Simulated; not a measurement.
Geometry (Å), basis def2-SVP:
```xyz
3

S      0.99284    -0.46477     0.00704
S     -0.88385     0.49898    -0.00585
H     -1.74394    -0.54734    -0.01899
```

Output of a run of the program:

```
WARN dft: RAYON_NUM_THREADS=1 ignored (pool sized by the plan → 1); use --threads N
Functional definition: PBE0
integrals: 0.01 GiB planned
374 factors; integrals over basis functions are off by at most 8.7e-4 eV
mean field: 0.09 GiB planned
mean field evaluation 1: about -21672.0874 eV, gradient 1.8e1 eV
mean field evaluation 2: about -21671.6890 eV, gradient 2.1e1 eV
mean field evaluation 4: about -21673.0417 eV, gradient 6.7e-1 eV
mean field evaluation 8: about -21673.0704 eV, gradient 1.9e-2 eV
mean field evaluation 16: about -21673.0704 eV, gradient 5.5e-6 eV
mean field -21673.07035621 eV, -796.4706450558 hartree, gradient 5.5e-6 eV, S^2 0.000000; 0 other end points of the search recorded, 0 dependent functions left out
reference -21673.07036878 eV, -796.4706455180 hartree; 17, 17 occupied and 24, 24 virtual orbitals, 374 factors
Total energy: -21673.07036878 eV, -796.4706455180 hartree
```

Q: Write an input that produces this run.

A: This is not unique; one that fits is 
Input:
```yaml
crystal:
  periodic: [false, false, false]
  atoms:
    - {symbol: S, position_ang: [0.99284409, -0.46476956, 0.00704070]}
    - {symbol: S, position_ang: [-0.88384757, 0.49897825, -0.00585391]}
    - {symbol: H, position_ang: [-1.74394422, -0.54733919, -0.01898866]}
basis:
  gaussian:
    orbitals: def2-SVP
hamiltonian:
  xc: {name: PBE0}
total_charge: -1
```
